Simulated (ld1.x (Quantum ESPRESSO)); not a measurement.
Nd (Z = 60): TM pseudisation with LDA (PZ), scalar-relativistic reference atom.

The input file (ld1.x (Quantum ESPRESSO) 7.5):

```
&input
   title='Nd', zed=60., rel=1, dft='PZ', iswitch=3,
   config='[Xe] 4f4 5d0 6s2 6p0',
   nld=4, rlderiv=2.30, eminld=-11.0, emaxld=5.0, deld=0.04
 /
 &inputp
   pseudotype=2, tm=.true., lloc=0,
   nlcc=.false.,
   file_pseudopw='Nd.UPF', file_wfcaegen='ae.wfc', file_wfcncgen='nc.wfc', file_beta='beta', file_chi='chi'
 /
4
5P  2  1   6.00   0.00  1.90  1.90  0.0
4D  3  2  10.00   0.00  0.85  0.85  0.0
4F  4  3   4.00   0.00  1.55  1.55  0.0
5S  1  0   2.00   0.00  2.10  2.10  0.0
 &test
   configts(1)='4d10 4f4 5s2 5p6 5d0 6s2 6p0'
 /
```

Command:

```bash
ld1.x < Nd.in > Nd.out
```

Output (shortened: banner, matrices, multipoles, cross overlaps and the repeated all-electron block are left out):

```
[... start of the log left out ...]
     s(4D/4D) =  1.000000  <r> =   0.7075  <r2> =    0.5812  r(max) =   0.6176
     s(4F/4F) =  1.000001  <r> =   1.1270  <r2> =    1.8304  r(max) =   0.6657
     s(5D/5D) =  1.000000  <r> =   3.2830  <r2> =   13.3631  r(max) =   2.2663
     s(6S/6S) =  1.000000  <r> =   4.3737  <r2> =   21.7152  r(max) =   3.7365
     s(6P/6P) =  1.000000  <r> =   6.0342  <r2> =   41.7076  r(max) =   5.0438

     ------------------------ End of All-electron run ------------------------

     --------------------- Generating NC pseudopotential ---------------------

      Generating local pot.: lloc=0, matching radius rcloc =   2.1000

      Wfc   5P  rcut= 1.879  Using Troullier-Martins method

      Wfc   4D  rcut= 0.844  Using Troullier-Martins method

      Wfc   4F  rcut= 1.538  Using Troullier-Martins method

     ------------------- End of pseudopotential generation -------------------

     Computing logarithmic derivative in   2.30926

       Warning: n=3, l=2 expected 0 nodes, found 1
       Setting wfc to zero for this iteration
       (This warning will only be printed once per wavefunction)

       Warning: n=4, l=3 expected 0 nodes, found 1
       Setting wfc to zero for this iteration
       (This warning will only be printed once per wavefunction)

 %%%%%%%%%%%%%%%%%%%%%%%%%%%%%%%%%%%%%%%%%%%%%%%%%%%%%%%%%%%%%%%%%%%%%%%%%%%%%%
     Error in routine run_pseudo (1):
     Errors in PS-KS equation
 %%%%%%%%%%%%%%%%%%%%%%%%%%%%%%%%%%%%%%%%%%%%%%%%%%%%%%%%%%%%%%%%%%%%%%%%%%%%%%

     stopping ...
```

The run stopped because the pseudo-atom solver did not find the valence states with the expected number of nodes, which is the usual sign of a ghost state.

The run took about 1.3 s on one core of a shared server CPU.
